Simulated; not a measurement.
Program: an electronic-structure code.

input.yaml

```yaml
crystal:
  periodic: [false, false, false]
  atoms:
    - { symbol: Ge, position_ang: [0.060622, 0.022408, 0.082701] }
    - { symbol: C, position_ang: [-0.079894, -0.051084, 1.976923] }
    - { symbol: H, position_ang: [-1.183703, -0.07006, 1.981218] }
    - { symbol: H, position_ang: [0.283899, -1.019028, 2.470093] }
    - { symbol: H, position_ang: [0.230864, 0.81243, 2.620942] }
    - { symbol: F, position_ang: [1.464394, 0.047994, -0.778653] }
    - { symbol: F, position_ang: [-0.799881, 1.390872, -0.64478] }
    - { symbol: F, position_ang: [-0.737228, -1.44831, -0.490797] }
basis:
  gaussian: { orbitals: def2-SVP }
hamiltonian:
  xc: pbe
md:
  timestep: 0.5
  n_steps: 25
  ensemble: nvt_langevin
  temperature: 500.0
  initial_velocities: maxwell_boltzmann
  seed: 556505
  friction: 0.01
  masses: [{ species: Ge, mass: 0.0 }]
```

Run as:

```bash
$ dft run input.yaml --threads 2 --pin off --max-ram 3072MiB --backend cpu --events-out ev --progress --plain --runs-dir out
```

Question: Does this input run?

Answer: The input was rejected before any iteration.

```
Error: invalid value for `md.masses[].mass`: must be finite and > 0; got 0 u
```

Timing: the PBE/def2-SVP dynamics run behind this (8 atoms in its input) lasted 0.02 s of wall time on 2 threads of Arm Neoverse V2. The host was shared, so the time is rough. The program was a development build.
